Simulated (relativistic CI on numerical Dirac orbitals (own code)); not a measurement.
**Inner-shell lines of Rn65+**

Calculated at this level of theory: Dirac-Coulomb-Breit CI, orbitals from a KLI potential per configuration, model QED, valence Slater integrals scaled by 0.9 (own radial code, finite nucleus).

Configurations in the expansion (outside the closed core 1s2 2s2 3s2 3p6): 2p6 3d3, 2p5 3d4, 2p5 3d3 4s. Levels of other configurations are missing.

The table holds the strongest lines. The upper levels have an inner-shell vacancy. Auger decay, open to those above the ionisation limit, is not computed, and radiative decays to configurations outside the model are missing too. Absolute energies can be off by a few tenths of a per cent, and at this charge the scaling can make term splittings too narrow, so close lines can change order. LS names give the leading component, which can be well under half, for lower levels too. Brackets number the levels in order of energy.

```csv
λ (Å),Upper,Lower,A (s⁻¹),gA (s⁻¹)
1.01972,2p5 3d4 4F°_9/2 [131],2p6 3d3 2G_9/2 [17],2.82e+15,2.82e+16
1.01939,2p5 3d4 2F°_5/2 [34],2p6 3d3 2D_3/2 [1],4.21e+15,2.53e+16
1.01916,2p5 3d4 2H°_11/2 [111],2p6 3d3 2H_11/2 [11],3.77e+15,4.53e+16
1.01899,2p5 3d4 2D°_3/2 [35],2p6 3d3 2D_3/2 [1],4.56e+15,1.83e+16
1.01897,2p5 3d4 2G°_7/2 [71],2p6 3d3 2H_9/2 [4],2.31e+15,1.85e+16
1.01894,2p5 3d4 2G°_7/2 [73],2p6 3d3 2G_7/2 [5],3.86e+15,3.09e+16
1.01889,2p5 3d4 2H°_9/2 [108],2p6 3d3 4F_9/2 [9],3.68e+15,3.68e+16
1.01884,2p5 3d4 2D°_5/2 [82],2p6 3d3 2D_5/2 [7],4.70e+15,2.82e+16
1.01882,2p5 3d4 2F°_5/2 [76],2p6 3d3 2G_7/2 [5],3.34e+15,2.01e+16
1.0187,2p5 3d4 2H°_9/2 [75],2p6 3d3 2H_9/2 [4],4.34e+15,4.34e+16
1.0185,2p5 3d4 4P°_5/2 [117],2p6 3d3 4P_5/2 [13],3.03e+15,1.82e+16
1.01804,2p5 3d4 2D°_5/2 [124],2p6 3d3 2F_7/2 [14],3.44e+15,2.06e+16
1.01785,2p5 3d4 2G°_9/2 [121],2p6 3d3 2H_11/2 [11],4.44e+15,4.44e+16
1.01756,2p5 3d4 2F°_7/2 [133],2p6 3d3 2G_9/2 [17],4.70e+15,3.76e+16
0.840374,2p5 3d4 2H°_11/2 [188],2p6 3d3 2H_11/2 [11],3.01e+15,3.61e+16
0.840139,2p5 3d4 4F°_9/2 [239],2p6 3d3 2G_9/2 [17],2.35e+15,2.35e+16
0.839931,2p5 3d4 2H°_11/2 [243],2p6 3d3 2G_9/2 [17],2.55e+15,3.06e+16
0.839918,2p5 3d4 2F°_7/2 [151],2p6 3d3 2H_9/2 [4],3.21e+15,2.57e+16
0.83981,2p5 3d4 2F°_7/2 [281],2p6 3d3 2D_5/2 [19],2.63e+15,2.10e+16
0.839316,2p5 3d4 2G°_9/2 [202],2p6 3d3 2H_11/2 [11],1.88e+15,1.88e+16
```

Timing: the calculation behind this needed 0.86 s of wall time on one thread (processor not recorded).
